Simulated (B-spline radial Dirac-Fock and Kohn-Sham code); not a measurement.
## Scattering functions of Cf⁸⁶⁺

System: the Cf⁸⁶⁺ ion, [Ne] 3s2.

Input of the calculation (task.json; shells as n, l, electrons):

```json
{"items": [{
  "Z": 98,
  "q": 86,
  "cfg": [[1, 0, 2], [2, 0, 2], [2, 1, 6], [3, 0, 2]],
  "A": 251,
  "rrms": 5.8435,
  "do": ["scatter"],
  "s": [0.0, 0.05, 0.1, 0.15, 0.2, 0.25, 0.3, 0.35, 0.4, 0.45, 0.5, 0.6, 0.7, 0.8, 0.9, 1.0, 1.1, 1.2, 1.4, 1.6, 1.8, 2.0, 2.5, 3.0, 3.5, 4.0, 5.0, 6.0],
  "pz": [0, 0.1, 0.14, 0.2, 0.29, 0.42, 0.6, 0.86, 1.2, 1.8, 2.5, 3.6, 5.1, 7.3, 11.0, 15.0, 21.0, 31.0, 44.0, 63.0, 90.0],
  "hv_scatter": [1000, 2000, 5000, 10000, 20000, 30000, 50000, 200000]
}]}
```

Launch: `python xray_run.py task.json out`

Model: Dirac-Fock orbitals of the configuration average with a finite nucleus. Program: a radial atomic solver. f₀ is the Fourier transform of the spherical electron density, S the Waller-Hartree incoherent function, and s = sin θ/λ. The electron scattering factor follows from the Mott-Bethe formula f_e = 0.023934 Å⁻¹·(Z − f₀)/s².

```
s (Å⁻¹)      f₀      S  f_e (Å)
      0  12.000  0.000        –
   0.05  11.999  0.002  823.340
    0.1  11.996  0.007  205.843
   0.15  11.990  0.016   91.492
    0.2  11.983  0.029   51.469
   0.25  11.973  0.044   32.944
    0.3  11.961  0.064   22.881
   0.35  11.947  0.087   16.813
    0.4  11.931  0.113   12.875
   0.45  11.912  0.142   10.175
    0.5  11.892  0.175    8.244
    0.6  11.845  0.249    5.728
    0.7  11.790  0.335    4.211
    0.8  11.728  0.431    3.226
    0.9  11.658  0.538    2.551
      1  11.580  0.653    2.068
    1.1  11.497  0.775    1.711
    1.2  11.406  0.904    1.439
    1.4  11.208  1.178    1.060
    1.6  10.988  1.464    0.813
    1.8  10.752  1.757    0.645
      2  10.501  2.048    0.524
    2.5   9.835  2.745    0.338
      3   9.150  3.373    0.236
    3.5   8.480  3.934    0.175
      4   7.850  4.450    0.135
      5   6.733  5.409    0.087
      6   5.793  6.291    0.061
```

f₀ starts at the number of electrons, 12, and has fallen to half at s ≈ 5.78 Å⁻¹. The sum of ⟨r²⟩ over the electrons is 0.05923 bohr². For an ion f_e diverges as s goes to zero, because of the net charge.
